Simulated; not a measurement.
Species: C₂H₇ClOSi₂, charge 0, multiplicity 1. SMILES: C=C(Cl)[SiH2]O[SiH3]

Atoms: C1, C2, Cl3, Si4, O5, Si6, H7, H8, H9, H10, H11, H12, H13. Bonds: C1-C2, C1-H7, C1-H8, C2-Cl3, C2-Si4, Si4-O5, Si4-H9, Si4-H10, O5-Si6, Si6-H11, Si6-H12, Si6-H13.

Optimised bond lengths (Å) and angles (degrees) at several levels: HF/def2-TZVP with the program; r2SCAN/def2-TZVP with the program; B3LYP-D3(BJ)/def2-TZVP with the program.

```json
[
 {"coordinate": "C1-C2", "HF/def2-TZVP": "1.315", "r2SCAN/def2-TZVP": "1.329", "B3LYP-D3(BJ)/def2-TZVP": "1.326"},
 {"coordinate": "C1-H7", "HF/def2-TZVP": "1.075", "r2SCAN/def2-TZVP": "1.085", "B3LYP-D3(BJ)/def2-TZVP": "1.083"},
 {"coordinate": "C2-Cl3", "HF/def2-TZVP": "1.756", "r2SCAN/def2-TZVP": "1.758", "B3LYP-D3(BJ)/def2-TZVP": "1.765"},
 {"coordinate": "C2-Si4", "HF/def2-TZVP": "1.875", "r2SCAN/def2-TZVP": "1.867", "B3LYP-D3(BJ)/def2-TZVP": "1.870"},
 {"coordinate": "Si4-O5", "HF/def2-TZVP": "1.606", "r2SCAN/def2-TZVP": "1.630", "B3LYP-D3(BJ)/def2-TZVP": "1.630"},
 {"coordinate": "Si4-H9", "HF/def2-TZVP": "1.472", "r2SCAN/def2-TZVP": "1.482", "B3LYP-D3(BJ)/def2-TZVP": "1.478"},
 {"coordinate": "O5-Si6", "HF/def2-TZVP": "1.617", "r2SCAN/def2-TZVP": "1.642", "B3LYP-D3(BJ)/def2-TZVP": "1.643"},
 {"coordinate": "Si6-H11", "HF/def2-TZVP": "1.473", "r2SCAN/def2-TZVP": "1.482", "B3LYP-D3(BJ)/def2-TZVP": "1.479"},
 {"coordinate": "C2-C1-H7", "HF/def2-TZVP": "122.9", "r2SCAN/def2-TZVP": "123.0", "B3LYP-D3(BJ)/def2-TZVP": "123.0"},
 {"coordinate": "C2-C1-H8", "HF/def2-TZVP": "119.7", "r2SCAN/def2-TZVP": "119.1", "B3LYP-D3(BJ)/def2-TZVP": "119.4"}
]
```
